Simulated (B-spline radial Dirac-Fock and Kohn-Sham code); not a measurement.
**The I-like isoelectronic sequence (53 electrons), Z = 90 to 103**

Method: Dirac-Fock (average of configuration) total-energy differences with a finite nucleus, the Breit interaction including its frequency dependence, and self-energy and vacuum-polarisation corrections. Computed with a radial finite-basis atomic code. Binding energies in eV, tabulated ground configurations ([Kr] 4d10 4f7 throughout). Electron correlation is not included.

| ion | 1s | 4s | 4d3/2 | 4d5/2 | outermost level | NIST ionisation energy |
| --- | --- | --- | --- | --- | --- | --- |
| Th³⁷⁺ | 111058.9 | 2604.5 | 1965.2 | 1921.5 | 1605.3 (4f) | 1600 ± 80 |
| Pa³⁸⁺ | 114072.2 | 2715.6 | 2052.7 | 2006.2 | 1683.6 (4f) | 1670 ± 80 |
| U³⁹⁺ | 117134.8 | 2829.3 | 2142.0 | 2092.7 | 1763.5 (4f) | 1750 ± 90 |
| Np⁴⁰⁺ | 120271.4 | 2945.9 | 2233.2 | 2180.9 | 1845.1 (4f) | 1820 ± 90 |
| Pu⁴¹⁺ | 123456.8 | 3065.2 | 2326.3 | 2270.9 | 1928.5 (4f) | 1890 ± 90 |
| Am⁴²⁺ | 126713.9 | 3187.4 | 2421.2 | 2362.5 | 2013.6 (4f) | 1980 ± 100 |
| Cm⁴³⁺ | 130043.6 | 3312.7 | 2518.0 | 2456.0 | 2100.4 (4f) | 2060 ± 100 |
| Bk⁴⁴⁺ | 133435.5 | 3440.9 | 2616.8 | 2551.1 | 2188.9 (4f) | 2140 ± 110 |
| Cf⁴⁵⁺ | 136894.5 | 3572.1 | 2717.4 | 2648.0 | 2279.1 (4f) | 2220 ± 110 |
| Es⁴⁶⁺ | 140426.4 | 3706.4 | 2819.9 | 2746.6 | 2371.0 (4f) | 2300 ± 120 |
| Fm⁴⁷⁺ | 144028.7 | 3843.8 | 2924.3 | 2847.0 | 2464.6 (4f) | 2390 ± 120 |
| Md⁴⁸⁺ | 147708.7 | 3984.5 | 3030.6 | 2949.1 | 2560.0 (4f) | 2480 ± 120 |
| No⁴⁹⁺ | ? | ? | ? | ? | ? | ? |
| Lr⁵⁰⁺ | 155297.5 | 4275.8 | 3248.9 | 3158.6 | 2755.8 (4f) | 2670 ± 140 |

Q: Fill in the row of No⁴⁹⁺.

A: 1s 151466.0, 4s 4128.5, 4d3/2 3138.8, 4d5/2 3053.0, outermost 2657.0 (4f), NIST 2570 ± 120 eV.

NIST's values are for the lowest levels; a dash marks a value that is missing or belongs to another shell. Their kind here: theoretical. Where a p, d or f shell is open in either ion the computed value averages over both j values and all terms, while the table refers to the lowest levels; that difference holds spin-orbit splitting (largest in heavy or highly charged ions), term energies where several electrons share open shells, and correlation, and it can reach 10 % or more.
